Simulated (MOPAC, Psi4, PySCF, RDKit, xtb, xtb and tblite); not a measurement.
Two geometries of SMILES S/C=C\S, singlet, relaxed at GFN2-xTB with one dihedral held; other torsions can differ between them too.

Structure A

```
8

S     -0.9919    -1.3986     0.1459
C     -0.5263     0.3181    -0.0055
C     -0.1776     1.0802     1.0249
S     -0.1397     0.6073     2.6974
H     -2.2967    -1.1736     0.3218
H     -0.4980     0.6893    -1.0169
H      0.1097     2.1102     0.8780
H     -0.4673    -0.6667     2.4502
```

Structure B

```
8

S      1.0284    -1.3894     0.1889
C      0.5925     0.3059    -0.0413
C      1.2686     1.1962    -0.7610
S      2.7714     0.9354    -1.6155
H      2.3260    -1.1761     0.4275
H     -0.3587     0.5578     0.3981
H      0.9365     2.2202    -0.8226
H      2.6820    -0.3978    -1.6373
```

### Question
Which is lower in energy at the level DF-MP2 (frozen core)/cc-pVTZ // GFN2-xTB (Psi4), and by how much?

### Answer
B is lower, by 0.60 kcal/mol (dihedral H5–S1–C2–C3: 90° in A, 45° in B).

E(B) − E(A) in kcal/mol at the other levels, on the same two geometries: GFN2-xTB (xtb and tblite) -1.04; MMFF94 // GFN2-xTB (RDKit) -1.38; PBE0/def2-TZVP // GFN2-xTB (Psi4) -0.31; PBE0-D3(BJ)/def2-TZVP // GFN2-xTB (Psi4) -0.36; PBE/def2-TZVP // GFN2-xTB (Psi4) -0.48; PBE-D3(BJ)/def2-TZVP // GFN2-xTB (Psi4) -0.55; wB97X-D/def2-TZVP // GFN2-xTB (Psi4) -0.48; HF/cc-pVTZ // GFN2-xTB (Psi4) -0.18; UFF // GFN2-xTB (RDKit) 3.12; AM1, restricted, heats of formation // GFN2-xTB (MOPAC) -0.61; PM7, restricted, heats of formation // GFN2-xTB (MOPAC) -0.15; GFN1-xTB // GFN2-xTB (xtb) -0.94; restricted B3LYP/6-31G*, spherical d // GFN2-xTB (PySCF) -0.09; restricted B3LYP/6-311+G**, spherical d, density fitting // GFN2-xTB (PySCF) -0.09; restricted Hartree-Fock/6-31G*, spherical d // GFN2-xTB (PySCF) 0.22; restricted LDA (SVWN5)/6-31G*, spherical d // GFN2-xTB (PySCF) 0.00.
